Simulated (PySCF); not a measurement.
H4Ge, triplet, at the geometry of the source list (a higher spin typed on purpose: for a closed-shell molecule this is an excited state); B3LYP/def2-SV(P) in PySCF.

Starting point, a job that works:

The PySCF input:
```python
from pyscf import gto, scf, dft

mol = gto.Mole()
mol.atom = '''
    Ge    0.00070000   -0.00520000    0.00070000
    H    -0.60280000   -0.84850000   -1.05720000
    H     0.55780000   -0.85190000    1.08020000
    H    -1.03980000    0.88740000    0.56100000
    H     1.08410000    0.81820000   -0.58470000
'''
mol.basis = 'def2-sv(p)'
mol.spin = 2
mol.verbose = 5
mol.build()

mf = dft.UKS(mol)
mf.xc = 'b3lyp'
mf.kernel()
```

It converges to -2078.82435 Eh.

Edit:
```diff
 mol.atom = '''
+Ge    0.00070000   -0.00520000    0.00070000
```

Problem. What does the program do after this edit?

Solution. The line of atom 1 was pasted twice. The program stops before any SCF cycle: `RuntimeError: Ill geometry`.

Edit:
```diff
 mol.atom = '''
-    Ge    0.00070000   -0.00520000    0.00070000
+Ge    0,00070000   -0.00520000    0.00070000
```

Problem. What happens when this is run?

Solution. A coordinate of atom 1 has a decimal comma. The run ends without an error, but with the wrong result: -2078.68969 Eh against -2078.82435 Eh for the correct input (84.5 kcal/mol). Signs: nuclear repulsion 1.31 Eh in place of 47.04 Eh; <S^2> 4.00 in place of 2.01.

Edit:
```diff
 mol.basis = 'def2-sv(p)'
-mol.spin = 2
+mol.spin = 3
 mol.build()
```

Problem. What does the program do after this edit?

Solution. spin was given the multiplicity 2S+1, but PySCF reads 2S. The program stops before any SCF cycle: `RuntimeError: Electron number 36 and spin 3 are not consistent`.

Edit:
```diff
 mf.xc = 'b3lyp'
+mf.disp = 'd3-bj'
 mf.kernel()
```

Problem. Predict the outcome of the edited job.

Solution. The dispersion key is misspelt. The program stops before any SCF cycle: `ValueError: Unknown dispersion version d3-bj.`.
